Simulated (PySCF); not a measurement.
# Peak assignment

Bonds (- single, = double, # triple, : aromatic): F1-C2 1.361 Å, C2-C3 1.496 Å, C3-C4 1.498 Å, C4-C5 1.518 Å, C5-O6 1.439 Å, O6-C7 1.396 Å, C7-F8 1.371 Å, C4-C2 1.492 Å, C7-C4 1.515 Å. C2 carries H9; C3 carries H10, H11; C5 carries H12, H13; C7 carries H14. Stereochemistry as in F[C@@H]1C[C@]12CO[C@H]2F. H10 is cis to F1 on the ring; H13 is cis to F8 on the ring; H11 is trans to F1 on the ring; H12 is trans to F8 on the ring.

Theory: GIAO PBE0/pcSseg-1 shieldings, structure optimised with GFN2-xTB, in PySCF 2.14 (relativity neglected, in vacuum, one computed conformer).

Referencing at the same level of theory: ¹³C (186.93 ppm), ¹H (31.72 ppm) against TMS.

(1) Assign these signals to the numbered atoms. ¹³C{¹H} NMR (computed): δ 120.2, 75.8, 73.0, 31.4, 15.0.

(2) Assign these signals to the numbered atoms. ¹H NMR (400 MHz, computed): δ 6.11 (m, 1H), 5.01 (m, 1H), 4.99 (m, 1H), 4.62 (m, 1H), 1.24 (m, 1H), 0.98 (m, 1H).

## Answers

(1) 
| δ (ppm) | atoms | environment | reason |
| --- | --- | --- | --- |
| 120.2 | C7 | sp3 CH bonded to F and O | 2 electronegative neighbours deshield it |
| 75.8 | C2 | three-membered-ring carbon | pulled downfield by the heteroatom |
| 73.0 | C5 | sp3 CH2 bonded to O | deshielded by the electronegative neighbour |
| 31.4 | C4 | three-membered-ring carbon | a saturated carbon with 4 carbon neighbours and no heteroatom attached |
| 15.0 | C3 | three-membered-ring carbon | – |

(2) 
6.11 → H14, hydrogen on an sp3 CH bonded to F and O: its carbon carries F and O, hence the downfield position
5.01 → H13, hydrogen on an sp3 CH2 bonded to O: its carbon carries O, hence the downfield position
4.99 → H12, hydrogen on an sp3 CH2 bonded to O
4.62 → H9, hydrogen on a three-membered-ring carbon: its carbon carries F, which withdraws density
1.24 → H11, hydrogen on a three-membered-ring carbon
0.98 → H10, hydrogen on a three-membered-ring carbon

H13 and H12 lie closer than the usual error of such a calculation, so a measured spectrum could show them in the other order.

Splittings by ¹⁹F in the carbon and heteronuclear signals aren't shown, as no couplings were computed. Shifts are as computed. Against solution values, carbons near 30 ppm lie about +3 ppm off and those near 130 ppm about +5 ppm. Of 1211 compounds with measured shifts, 218 miss one by over three times the rms of a fit or turn the order of signals round; such compounds aren't used in these exercises. Multiplicities follow the n + 1 count of equivalent neighbours, as no J values were calculated; m marks all less simple cases, F and P coupling included.

Timing: the PBE0/pcSseg-1 NMR shielding run behind this (14 atoms in its input) needed 49 s (wall time) on one thread (processor not recorded).
